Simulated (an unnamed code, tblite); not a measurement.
Cost and result up the ladder for Cu(IH)F (C3H4CuFN2) (11 atoms). The state is a singlet with charge 0. Geometry: PBE0-D4/def2-SVP.

Cartesian coordinates in Å:
```
Cu -0.324 -2.119 -1.385
C -0.087 -0.571 -0.373
N 0.400 0.630 -0.764
C 0.433 1.553 0.259
C -0.056 0.912 1.352
N -0.359 -0.366 0.937
H 0.701 0.805 -1.714
H 0.792 2.570 0.132
H -0.207 1.259 2.370
H -0.744 -1.092 1.526
F -0.548 -3.580 -2.339
```

unnamed code; hardware A = 2 threads of AMD EPYC 7R13 on a shared host; B = 2 threads of AMD EPYC 7R13 on a shared host and a share (18 GiB) of an NVIDIA H100 80GB HBM3; xTB runs through tblite. Times are rough, summed over both states, and most runs start from the orbitals of an earlier one. B2PLYP/def2-TZVP serves as the yardstick here, not as an exact answer. Differences are given only for rows in sets of like size (and for xTB, whose basis is part of the method), since another set adds its own error. The other state is a doublet.

The xTB rows come from tblite. Correlated methods freeze 15 core orbitals. The rows differ in basis, and correlated rows in double-zeta sets carry the largest basis error.

Correlated methods converge slowly with the basis, most of all in double-zeta sets.

Raw xTB energies of ions are shifted by several eV.

```json
{"level": "GFN1-xTB", "functions": "41"}
{"level": "GFN2-xTB", "functions": "37"}
{"level": "CCSD(T)/def2-SVP [B]", "functions": "135", "wall time": "9.5 s"}
{"level": "PBE-D4/def2-TZVP [A]", "functions": "255", "wall time": "32 s"}
{"level": "B2PLYP/def2-TZVP [A]", "functions": "255", "wall time": "45 s"}
```

Problem. Estimate what each level gives for the vertical IE (eV).

Solution. 
```csv
level,vertical IE (eV),difference from B2PLYP/def2-TZVP (eV),remarks
GFN1-xTB,12.94,4.34,–
GFN2-xTB,12.61,4.01,–
CCSD(T)/def2-SVP [B],7.72,–,test for broken spin undecided (singlet)
PBE-D4/def2-TZVP [A],8.19,-0.41,–
B2PLYP/def2-TZVP [A],8.60,0.00,test for broken spin undecided (singlet)
```
